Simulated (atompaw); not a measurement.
## Pseudopotential generation for neptunium (Np): PAW (atompaw), PBEsol, scalar-relativistic.

neptunium, PAW, made with atompaw 4.2.0.5 (PBEsol, scalar-relativistic). Core [Xe] 4f14 5d10 6s2, reference 5f4 6p6 6d1 7s1.5 7p0.5. Waves: 7s (bound): rc 3.00 bohr; 7s channel at 0.4 Ry: rc 3.00 bohr; 6p (bound): rc 2.50 bohr; 7p (bound): rc 3.00 bohr; 6d (bound): rc 3.00 bohr; 6d channel at 0.25 Ry: rc 3.00 bohr; 5f (bound): rc 1.55 bohr; 5f channel at 0.15 Ry: rc 1.55 bohr. Local part: bessel scheme, radius 2.30 bohr. Core correction: smooth core density matched at 1.95 bohr. Augmentation charge: gaussian compensation charge, radius 2.85 bohr; PAW radius 3.00 bohr; waves and projectors: custom rrkj vanderbiltortho.

All-electron outer shells of the reference configuration (PBEsol, scalar-relativistic, ld1.x):

| shell | level (eV) | outermost node (bohr) | outermost maximum (bohr) |
| --- | --- | --- | --- |
| 5d | -105.35 | 0.42 | 0.78 |
| 6s | -50.77 | 0.76 | 1.32 |
| 6p | -24.76 | 0.87 | 1.58 |
| 5f | -5.03 | 0.43 | 1.02 |
| 7s | -4.80 | 1.71 | 3.38 |
| 6d | -2.86 | 1.05 | 2.35 |
| 7p | -1.48 | 2.17 | 4.85 |

(1) Estimate the cutoffs (Ry, on a coarse ladder) from which the occupation-weighted sum of valence levels, in a spherical-Bessel basis at the reference potential, stays within 10 and 1 mRy of its value at 400 Ry.

(2) What does a ghost test show?

(3) Is the overlap operator S = 1 + Σ q|β⟩⟨β| positive definite (Bessel basis up to 400 Ry)?

(4) Which valence shell sets the plane-wave cutoff?

Results:

(1) 55 Ry and 90 Ry.

(2) Ghost state, extra bound levels that the all-electron valence spectrum of the same l lacks: s at -23.1 eV. A true bound ghost makes a file unfit for plane-wave use.

(3) Yes: its lowest eigenvalue is 0.08 (p channel).

(4) 5f: its level needs 80 Ry to come within 1 mRy, against 15 Ry for 7p.

Run time: the atompaw run behind this took 23 s (wall time) on one thread (processor not recorded).
